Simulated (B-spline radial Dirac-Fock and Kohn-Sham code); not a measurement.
**The L2-M45M45 Auger spectrum of Lr**

System: neutral lawrencium, configuration [Rn] 5f14 7s2 7p1.

Input file task.json (cfg lists n, l and occupation; rrms is the nuclear radius in fm):

```json
{"items": [{
  "Z": 103,
  "q": 0,
  "cfg": [[1, 0, 2], [2, 0, 2], [2, 1, 6], [3, 0, 2], [3, 1, 6], [3, 2, 10], [4, 0, 2], [4, 1, 6], [4, 2, 10], [4, 3, 14], [5, 0, 2], [5, 1, 6], [5, 2, 10], [5, 3, 14], [6, 0, 2], [6, 1, 6], [7, 0, 2], [7, 1, 1]],
  "A": 266,
  "rrms": 5.9465,
  "do": ["binding", "quiet", "double"]
}]}
```

Run with: `python xray_run.py task.json out`

Level of theory: Dirac-Fock energy differences between relaxed states, corrected for Breit and QED terms; a radial finite-basis atomic code. The two-hole levels come from diagonalising the Coulomb interaction among the jj configurations; intensities are independent-particle Coulomb rates. Kinetic energies are from the vacuum level. Electron correlation is not included. Open outer shells are spectators and are not coupled to the holes.

```csv
kinetic energy (eV),J,leading jj holes (weight),leading LS term (weight),intensity (%)
18592.9,0,M4M4 (1.00),³P0 (0.56),1.6
18627.7,2,M4M4 (1.00),³F2 (0.65),18.1
18914.9,4,M4M5 (1.00),¹G4 (0.83),67.3
18916.0,1,M4M5 (1.00),³P1 (1.00),1.0
18922.6,2,M4M5 (1.00),³P2 (0.51),1.3
18937.0,3,M4M5 (1.00),³F3 (1.00),8.3
19191.2,0,M5M5 (1.00),¹S0 (0.56),0.1
19221.2,2,M5M5 (1.00),¹D2 (0.48),1.5
19233.6,4,M5M5 (1.00),³F4 (0.83),0.8
```

The strongest line, by its leading LS label ¹G4, lies at 18914.9 eV. The mean weight of the leading component is 1.00 in jj and 0.71 in LS coupling, so jj labels describe these levels better.

Values without a named source are computed, but for edge energies of neutral atoms, which are taken from tables.
